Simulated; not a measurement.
Born–Oppenheimer molecular dynamics of C$_{2}$H$_{11}$AlN$_{2}$ (16 atoms, charge 0, multiplicity 1). It starts from a rough guess of a transition structure, not a stationary point.

All numbers below come from UKS PBE-D4/STO-3G.

```json
{"ensemble": "NVE (velocity Verlet)", "time step": "0.5 fs", "steps asked": "150", "starting velocities drawn for": "600 K", "seed": "979591"}
```

Frames 0.5 fs apart, positions in Å, forces in eV/Å.

Velocities at 50.0 fs (Å/ps):

```
Al 9.31 -2.06 -6.07
H -65.68 -50.55 -3.98
C -5.50 12.92 -2.20
N 0.16 -1.73 17.50
H 3.39 39.14 -8.40
N -7.43 6.67 -0.18
C -0.72 -9.89 -5.23
H -44.28 12.38 46.87
H 38.48 15.82 -16.36
H -4.22 22.87 -2.49
H 12.82 24.83 34.82
H -2.77 -43.01 -26.28
H -15.74 -16.93 8.58
H -5.34 16.68 -8.52
H -6.00 -31.06 3.69
H 15.27 -39.73 -17.52
```

```xyz
16
Properties=species:S:1:pos:R:3:forces:R:3 time_fs=50.0 energy_less_start_eV=-0.847 T=1069
Al 0.380 -0.211 -1.041 -0.19 0.49 -0.45
H 1.709 0.493 -1.629 -1.20 -0.93 1.08
C -0.102 -1.865 -0.068 0.53 0.69 0.34
N -0.849 -0.121 -2.435 2.42 2.11 -0.92
H 0.165 2.081 0.406 1.40 2.88 0.02
N -0.206 1.163 0.571 2.16 -5.13 2.40
C -0.061 0.792 2.190 0.19 2.11 -2.03
H 0.318 -2.159 0.932 0.14 0.36 -0.80
H -1.169 -1.711 0.122 -0.56 -0.13 0.11
H -0.057 -2.743 -0.727 0.17 -0.21 -0.07
H -1.839 0.088 -2.386 -2.93 -0.94 1.57
H -0.726 0.808 -3.002 1.43 -0.95 0.24
H -1.187 1.275 0.437 -3.59 0.42 -0.38
H 0.831 0.184 2.376 0.36 -0.45 -0.36
H 0.089 1.766 2.708 0.01 -0.04 -0.04
H -0.944 0.321 2.657 -0.36 -0.28 -0.72
16
Properties=species:S:1:pos:R:3:forces:R:3 time_fs=50.5 energy_less_start_eV=-0.943 T=1120
Al 0.384 -0.212 -1.044 -0.68 0.29 -0.19
H 1.675 0.466 -1.630 -0.61 -0.64 0.88
C -0.104 -1.858 -0.069 1.43 0.56 0.77
N -0.849 -0.122 -2.426 2.21 1.89 -0.91
H 0.168 2.104 0.401 0.83 1.77 0.24
N -0.209 1.166 0.571 2.34 -4.10 2.09
C -0.062 0.787 2.187 -0.03 2.10 -2.20
H 0.296 -2.152 0.954 0.10 0.43 -1.27
H -1.150 -1.703 0.114 -1.48 0.02 0.18
H -0.059 -2.732 -0.728 0.21 -0.36 -0.08
H -1.836 0.099 -2.366 -2.88 -0.92 1.60
H -0.725 0.785 -3.015 1.49 -0.77 0.15
H -1.199 1.267 0.441 -3.16 0.44 -0.34
H 0.829 0.192 2.372 0.68 -0.67 -0.34
H 0.086 1.750 2.710 -0.03 0.22 0.10
H -0.937 0.300 2.647 -0.43 -0.27 -0.68
16
Properties=species:S:1:pos:R:3:forces:R:3 time_fs=51.0 energy_less_start_eV=-1.021 T=1162
Al 0.389 -0.213 -1.048 -1.30 0.01 0.16
H 1.639 0.438 -1.629 0.12 -0.28 0.60
C -0.107 -1.852 -0.070 2.22 0.43 1.11
N -0.848 -0.122 -2.418 1.65 1.67 -0.82
H 0.173 2.131 0.398 0.23 0.59 0.46
N -0.212 1.169 0.572 2.11 -2.96 1.69
C -0.062 0.783 2.184 -0.21 2.00 -2.31
H 0.274 -2.144 0.974 0.11 0.47 -1.64
H -1.135 -1.695 0.106 -2.33 0.17 0.24
H -0.060 -2.721 -0.729 0.24 -0.47 -0.08
H -1.840 0.108 -2.343 -2.42 -0.93 1.55
H -0.721 0.761 -3.028 1.48 -0.56 0.04
H -1.219 1.260 0.444 -2.29 0.45 -0.25
H 0.828 0.198 2.366 0.92 -0.84 -0.33
H 0.083 1.735 2.712 -0.06 0.47 0.24
H -0.931 0.280 2.636 -0.45 -0.24 -0.64
16
Properties=species:S:1:pos:R:3:forces:R:3 time_fs=51.5 energy_less_start_eV=-1.046 T=1175
Al 0.393 -0.214 -1.051 -2.06 -0.34 0.58
H 1.603 0.410 -1.626 0.99 0.15 0.24
C -0.109 -1.845 -0.071 2.74 0.32 1.34
N -0.847 -0.122 -2.410 0.87 1.48 -0.65
H 0.179 2.160 0.395 -0.31 -0.46 0.65
N -0.215 1.170 0.573 1.59 -1.91 1.27
C -0.062 0.779 2.180 -0.33 1.83 -2.37
H 0.253 -2.136 0.989 0.16 0.47 -1.90
H -1.126 -1.687 0.099 -2.94 0.28 0.25
H -0.061 -2.712 -0.731 0.26 -0.54 -0.06
H -1.849 0.115 -2.316 -1.65 -0.95 1.41
H -0.714 0.735 -3.040 1.38 -0.34 -0.07
H -1.244 1.254 0.447 -1.20 0.44 -0.13
H 0.830 0.202 2.360 1.05 -0.92 -0.34
H 0.080 1.721 2.714 -0.10 0.68 0.37
H -0.926 0.258 2.623 -0.44 -0.19 -0.61
16
Properties=species:S:1:pos:R:3:forces:R:3 time_fs=52.0 energy_less_start_eV=-1.004 T=1153
Al 0.398 -0.215 -1.054 -2.93 -0.74 1.08
H 1.570 0.382 -1.623 1.96 0.62 -0.19
C -0.110 -1.838 -0.071 2.88 0.25 1.49
N -0.846 -0.122 -2.401 -0.01 1.29 -0.41
H 0.185 2.188 0.394 -0.74 -1.31 0.80
N -0.217 1.171 0.574 0.95 -1.06 0.89
C -0.063 0.776 2.176 -0.35 1.60 -2.35
H 0.231 -2.126 1.000 0.24 0.45 -2.02
H -1.123 -1.678 0.093 -3.19 0.33 0.21
H -0.061 -2.704 -0.733 0.27 -0.57 -0.01
H -1.863 0.119 -2.286 -0.73 -0.97 1.18
H -0.703 0.709 -3.053 1.22 -0.14 -0.17
H -1.272 1.250 0.449 -0.08 0.44 -0.01
H 0.834 0.204 2.353 1.05 -0.92 -0.36
H 0.077 1.709 2.718 -0.15 0.83 0.47
H -0.922 0.236 2.609 -0.39 -0.11 -0.59
16
Properties=species:S:1:pos:R:3:forces:R:3 time_fs=52.5 energy_less_start_eV=-0.910 T=1102
Al 0.402 -0.216 -1.056 -3.82 -1.15 1.60
H 1.542 0.355 -1.619 2.96 1.09 -0.65
C -0.111 -1.831 -0.071 2.59 0.23 1.55
N -0.845 -0.122 -2.393 -0.83 1.12 -0.12
H 0.188 2.212 0.395 -1.06 -1.94 0.90
N -0.220 1.173 0.575 0.32 -0.42 0.56
C -0.063 0.772 2.171 -0.26 1.33 -2.26
H 0.211 -2.115 1.006 0.35 0.40 -2.02
H -1.129 -1.668 0.087 -3.01 0.32 0.10
H -0.061 -2.697 -0.735 0.27 -0.55 0.06
H -1.879 0.122 -2.253 0.19 -0.96 0.88
H -0.690 0.681 -3.066 1.00 0.04 -0.25
H -1.300 1.246 0.451 0.91 0.43 0.08
H 0.841 0.204 2.345 0.92 -0.82 -0.39
H 0.073 1.699 2.723 -0.20 0.89 0.52
H -0.918 0.214 2.593 -0.31 -0.02 -0.58
16
Properties=species:S:1:pos:R:3:forces:R:3 time_fs=53.0 energy_less_start_eV=-0.795 T=1040
Al 0.405 -0.218 -1.059 -4.63 -1.50 2.09
H 1.521 0.331 -1.618 3.86 1.51 -1.08
C -0.111 -1.825 -0.071 1.91 0.26 1.52
N -0.844 -0.121 -2.385 -1.50 0.96 0.17
H 0.189 2.232 0.398 -1.27 -2.35 0.95
N -0.222 1.174 0.576 -0.23 0.04 0.31
C -0.064 0.769 2.166 -0.09 1.06 -2.10
H 0.191 -2.103 1.008 0.47 0.32 -1.88
H -1.141 -1.658 0.081 -2.46 0.24 -0.04
H -0.060 -2.692 -0.737 0.26 -0.49 0.15
H -1.893 0.122 -2.218 1.01 -0.92 0.53
H -0.674 0.655 -3.079 0.74 0.17 -0.28
H -1.327 1.243 0.453 1.70 0.43 0.15
H 0.849 0.202 2.336 0.69 -0.65 -0.43
H 0.069 1.690 2.728 -0.25 0.86 0.52
H -0.916 0.192 2.576 -0.20 0.08 -0.57
16
Properties=species:S:1:pos:R:3:forces:R:3 time_fs=53.5 energy_less_start_eV=-0.699 T=988
Al 0.409 -0.219 -1.062 -5.20 -1.73 2.46
H 1.509 0.310 -1.619 4.53 1.79 -1.41
C -0.111 -1.818 -0.071 0.98 0.32 1.35
N -0.843 -0.120 -2.377 -1.98 0.83 0.42
H 0.187 2.246 0.404 -1.38 -2.59 0.96
N -0.224 1.175 0.577 -0.66 0.33 0.13
C -0.065 0.767 2.160 0.14 0.82 -1.89
H 0.173 -2.090 1.004 0.60 0.22 -1.62
H -1.159 -1.647 0.076 -1.66 0.11 -0.20
H -0.058 -2.688 -0.738 0.24 -0.40 0.25
H -1.906 0.119 -2.182 1.67 -0.84 0.16
H -0.656 0.628 -3.094 0.45 0.25 -0.25
H -1.349 1.241 0.456 2.28 0.42 0.19
H 0.860 0.198 2.326 0.38 -0.44 -0.48
H 0.064 1.684 2.735 -0.31 0.73 0.46
H -0.914 0.170 2.558 -0.09 0.20 -0.56
16
Properties=species:S:1:pos:R:3:forces:R:3 time_fs=54.0 energy_less_start_eV=-0.658 T=966
Al 0.411 -0.221 -1.064 -5.40 -1.77 2.64
H 1.507 0.294 -1.624 4.81 1.88 -1.55
C -0.111 -1.811 -0.070 -0.03 0.39 1.05
N -0.843 -0.119 -2.369 -2.24 0.74 0.60
H 0.181 2.254 0.411 -1.41 -2.68 0.94
N -0.227 1.176 0.579 -0.98 0.48 0.02
C -0.065 0.764 2.154 0.41 0.61 -1.65
H 0.156 -2.077 0.997 0.74 0.09 -1.23
H -1.182 -1.635 0.069 -0.77 -0.04 -0.34
H -0.056 -2.685 -0.739 0.21 -0.29 0.36
H -1.915 0.115 -2.145 2.14 -0.73 -0.21
H -0.637 0.602 -3.108 0.15 0.26 -0.15
H -1.365 1.241 0.459 2.65 0.41 0.21
H 0.871 0.194 2.315 0.05 -0.20 -0.51
H 0.058 1.680 2.744 -0.36 0.53 0.35
H -0.912 0.148 2.538 0.03 0.31 -0.54
16
Properties=species:S:1:pos:R:3:forces:R:3 time_fs=54.5 energy_less_start_eV=-0.691 T=984
Al 0.414 -0.222 -1.066 -5.16 -1.61 2.59
H 1.518 0.282 -1.632 4.65 1.77 -1.48
C -0.111 -1.804 -0.069 -1.01 0.45 0.60
N -0.843 -0.118 -2.360 -2.29 0.69 0.70
H 0.172 2.256 0.421 -1.36 -2.62 0.88
N -0.229 1.177 0.580 -1.19 0.51 -0.04
C -0.066 0.762 2.148 0.66 0.45 -1.39
H 0.140 -2.064 0.987 0.88 -0.04 -0.72
H -1.206 -1.624 0.062 0.09 -0.18 -0.45
H -0.053 -2.683 -0.739 0.18 -0.17 0.47
H -1.918 0.109 -2.108 2.42 -0.60 -0.55
H -0.618 0.577 -3.124 -0.16 0.22 0.01
H -1.375 1.241 0.463 2.85 0.40 0.21
H 0.883 0.188 2.303 -0.28 0.03 -0.52
H 0.052 1.677 2.753 -0.40 0.28 0.21
H -0.911 0.128 2.517 0.14 0.42 -0.51
16
Properties=species:S:1:pos:R:3:forces:R:3 time_fs=55.0 energy_less_start_eV=-0.791 T=1038
Al 0.416 -0.224 -1.068 -4.52 -1.27 2.32
H 1.539 0.275 -1.644 4.08 1.48 -1.20
C -0.111 -1.796 -0.068 -1.88 0.50 0.05
N -0.844 -0.117 -2.352 -2.14 0.66 0.70
H 0.160 2.251 0.433 -1.24 -2.40 0.79
N -0.232 1.179 0.581 -1.31 0.41 -0.03
C -0.066 0.759 2.142 0.89 0.33 -1.15
H 0.127 -2.050 0.976 1.01 -0.19 -0.13
H -1.230 -1.613 0.054 0.84 -0.30 -0.51
H -0.050 -2.681 -0.738 0.16 -0.04 0.56
H -1.916 0.102 -2.073 2.50 -0.45 -0.85
H -0.599 0.552 -3.139 -0.48 0.14 0.22
H -1.379 1.242 0.467 2.87 0.37 0.19
H 0.893 0.183 2.289 -0.57 0.25 -0.52
H 0.044 1.674 2.762 -0.43 0.01 0.04
H -0.909 0.108 2.495 0.23 0.51 -0.47
16
Properties=species:S:1:pos:R:3:forces:R:3 time_fs=55.5 energy_less_start_eV=-0.930 T=1114
Al 0.417 -0.226 -1.070 -3.59 -0.83 1.91
H 1.570 0.271 -1.659 3.22 1.09 -0.78
C -0.111 -1.789 -0.067 -2.57 0.54 -0.56
N -0.844 -0.116 -2.343 -1.81 0.63 0.62
H 0.145 2.240 0.447 -1.04 -2.02 0.67
N -0.235 1.180 0.582 -1.33 0.16 0.02
C -0.066 0.757 2.135 1.06 0.25 -0.95
H 0.116 -2.037 0.964 1.12 -0.33 0.50
H -1.252 -1.603 0.045 1.44 -0.40 -0.52
H -0.046 -2.679 -0.735 0.13 0.07 0.63
H -1.907 0.093 -2.041 2.39 -0.28 -1.10
H -0.581 0.528 -3.154 -0.78 0.04 0.47
H -1.375 1.245 0.471 2.71 0.34 0.16
H 0.903 0.179 2.274 -0.80 0.42 -0.50
H 0.036 1.672 2.772 -0.45 -0.26 -0.14
H -0.906 0.089 2.471 0.30 0.58 -0.41
```

Of the whole run (75 fs, mean temperature of the second half 1037 K): The conserved energy stayed within 0.49 meV per atom of its start (net change 0.14 meV per atom), so the integration is sound. The system heated up, since it started high on the potential surface and ran downhill. A run of 0.075 ps of so small a system gives no equilibrium averages. The orbitals stay closed-shell, which can raise the energy where a bond breaks towards radicals; this wasn't checked here. Limits of this set-up: minimal basis.

Run time: 12 min on 1 thread of Arm Neoverse V1, on a shared host, peak memory 0.12 GiB.
